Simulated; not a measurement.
Problem. Charge is removed step by step from the 3p level of V, starting from [Ar] 3d3 4s2. Code: a radial shooting solver on a logarithmic mesh with Libxc functionals. Model: scalar-relativistic Kohn-Sham, BLYP, spin-unpolarised, spherical densities, point nucleus. At the starting occupation the eigenvalue is -43.820 eV. Estimate the energy to remove one whole electron from this level, the eigenvalue at the end, and how far E(n) bends from a straight line.

Solution. Delta-SCF 50.733 eV; final eigenvalue -58.232 eV; the deviation from the straight line is -1.807 eV at 0.5 electron removed, the largest on the grid computed. Slater's transition state (half an electron removed) gives 50.606 eV. Integrating minus the eigenvalue over the occupation (Janak's theorem) gives 50.745 eV. In this scalar-relativistic scheme the density is built from large components alone, so the theorem holds only approximately. The mean slope of the eigenvalue, de/dn, is 14.4 eV per electron.

Time and hardware: 11 timed runs behind this needed 0.07 to 0.08 s of wall time each (median 0.07 s), on one thread (processor not recorded).
